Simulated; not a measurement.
trans-RuMe2(dmpm)2 (C₁₂H₃₄P₄Ru). The state is a singlet with charge 0. Geometry PBE-D4/def2-SVP.

```xyz
51

C    -2.015   -0.782    0.183
C     2.085    0.862   -0.346
C     0.446    3.221    1.775
C    -1.798    1.691    2.657
C    -1.652    2.609   -0.176
C     0.188    2.749   -2.459
C    -2.173    1.148   -2.712
C     2.287   -2.144   -1.922
C    -0.458   -2.723   -2.442
C     0.601   -2.988    0.326
C     2.520   -1.682    2.107
C    -0.147   -2.006    3.044
P    -0.647    1.834    1.213
P    -0.835    1.545   -1.495
P     0.609   -1.873   -1.187
P     0.772   -1.534    1.505
Ru    0.068    0.036   -0.017
H    -2.343   -1.361   -0.711
H    -2.806   -0.005    0.311
H    -2.168   -1.472    1.046
H     2.375    0.843   -1.423
H     2.896    0.320    0.191
H     2.199    1.923   -0.028
H     1.093    2.861    2.600
H     1.106    3.523    0.939
H    -0.141    4.096    2.121
H    -2.576    0.941    2.416
H    -1.224    1.325    3.532
H    -2.274    2.659    2.916
H    -1.598    3.712   -0.297
H    -2.716    2.311   -0.073
H     0.969    3.166   -1.795
H    -0.424    3.570   -2.885
H     0.702    2.210   -3.280
H    -1.729    0.584   -3.558
H    -2.670    2.058   -3.105
H    -2.918    0.497   -2.217
H     2.376   -1.538   -2.846
H     3.055   -1.781   -1.213
H     2.468   -3.211   -2.163
H    -1.505   -2.724   -2.083
H    -0.417   -2.150   -3.391
H    -0.127   -3.764   -2.634
H     1.346   -3.812    0.385
H    -0.420   -3.410    0.438
H     3.212   -1.581    1.249
H     2.699   -2.651    2.616
H     2.734   -0.852    2.809
H     0.021   -1.223    3.811
H     0.186   -2.984    3.448
H    -1.231   -2.044    2.820
```

In the def2 sets Ru takes a core potential, while STO-3G treats all electrons; there is no spin–orbit coupling. Single mean-field runs in def2-SVP, def2-TZVP are fitted with def2-universal-jkfit. Another isomer (singlet) lies 2.00 eV lower at PBE0-D4/def2-TZVP; other spin states weren't run for this one.

Task: Estimate the orbital energies around the gap (eV) with HF/STO-3G, PBE-D4/def2-SVP, PBE-D4/def2-TZVP, PBE0-D4/def2-SVP, PBE0-D4/def2-TZVP.

Result: 
| orbital | HF/STO-3G | PBE-D4/def2-SVP | PBE-D4/def2-TZVP | PBE0-D4/def2-SVP | PBE0-D4/def2-TZVP |
| --- | --- | --- | --- | --- | --- |
| HOMO−5 | -7.55 | -5.39 | -5.49 | -6.48 | -6.53 |
| HOMO−4 | -6.04 | -5.26 | -5.34 | -6.37 | -6.40 |
| HOMO−3 | -5.08 | -4.30 | -4.51 | -5.48 | -5.63 |
| HOMO−2 | -2.90 | -3.97 | -4.22 | -5.06 | -5.23 |
| HOMO−1 | -2.43 | -3.84 | -4.07 | -4.95 | -5.14 |
| HOMO | -2.14 | -3.22 | -3.47 | -4.49 | -4.69 |
| LUMO | 10.61 | 0.16 | -0.19 | 1.08 | 0.59 |
| LUMO+1 | 11.33 | 0.28 | -0.13 | 1.12 | 0.69 |
| LUMO+2 | 11.33 | 0.30 | -0.09 | 1.19 | 0.74 |
| LUMO+3 | 11.89 | 0.41 | -0.07 | 1.26 | 0.90 |
| LUMO+4 | 11.98 | 0.92 | 0.35 | 1.81 | 1.11 |
| LUMO+5 | 12.40 | 0.93 | 0.54 | 1.89 | 1.49 |

Timing: 5 timed runs behind this (inputs of 51 atoms) took 6 to 8 s of wall time each (median 7 s), on one NVIDIA H100 GPU, with 4 threads of AMD EPYC 7R13. Of these: PBE-D4/def2-SVP single point, 7 s; PBE-D4/def2-TZVP single point, 7 s; PBE0-D4/def2-SVP single point, 7.5 s; PBE0-D4/def2-TZVP single point, 8 s. Launch command: `dft run in.yaml --threads 4 --pin off --events-out ev --progress --plain --max-ram 66560MiB --backend cuda --devices 0, --max-vram 37GiB`. This isn't a like-for-like benchmark. The hosts and some GPUs were shared with other jobs. The program was a development build.
